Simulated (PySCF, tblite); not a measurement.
Isomers of C4H11NOSi2. Computed values, GFN2-xTB/tblite, gas phase, harmonic and unscaled. Against measured fundamentals such values can be off by several per cent, at times by over 20. Modes of hydrogen on silicon can be 10 to 20 % off. One conformer each.

Electronic energies: PBE0/pcSseg-1 single points on the GFN2-xTB geometries (PySCF, gas phase).

```
                 SMILES  electronic energy, lowest = 0 (kcal/mol)
 CCCO[Si@@H]([SiH3])C#N                                       0.0
[SiH3]N([SiH3])C1=COCC1                                      19.2
 C=C[Si@H](O)[SiH2]CN=C                                      13.4
```

**Question.** How do GFN2-xTB zero-point energies change the relative energies?

**Answer.** 
| SMILES | ZPE (kcal/mol) | of it from modes above 1550 cm⁻¹ | electronic (kcal/mol) | with ZPE, lowest = 0 (kcal/mol) | lowest mode (cm⁻¹) | rings |
| --- | --- | --- | --- | --- | --- | --- |
| CCCO[Si@@H]([SiH3])C#N | 86.7 | 45.9 | 0.0 | 0.0 | 21 | 0 |
| C=C[Si@H](O)[SiH2]CN=C | 86.0 | 49.0 | 13.4 | 12.7 | 23 | 0 |
| [SiH3]N([SiH3])C1=COCC1 | 84.8 | 43.2 | 19.2 | 17.2 | 38 | 1 |

The zero-point energies span 1.9 kcal/mol, from `[SiH3]N([SiH3])C1=COCC1` to `CCCO[Si@@H]([SiH3])C#N`. The order is unchanged.

**Question.** And how do the electronic energies of GFN2-xTB itself compare?

**Answer.** `CCCO[Si@@H]([SiH3])C#N` 31.6; `C=C[Si@H](O)[SiH2]CN=C` 53.1; `[SiH3]N([SiH3])C1=COCC1` 0.0 kcal/mol, lowest = 0. Against the energies above, taken from the same isomer `CCCO[Si@@H]([SiH3])C#N`, the largest difference is 50.8 kcal/mol.

Wall times with 19 atoms in the input: PBE0/pcSseg-1 NMR shielding in PySCF (3 runs), 39 to 59 s each. They ran on one thread of Arm Neoverse N1 or Arm Neoverse V1. Each time covers all that its run computed. The hosts were shared with other jobs.
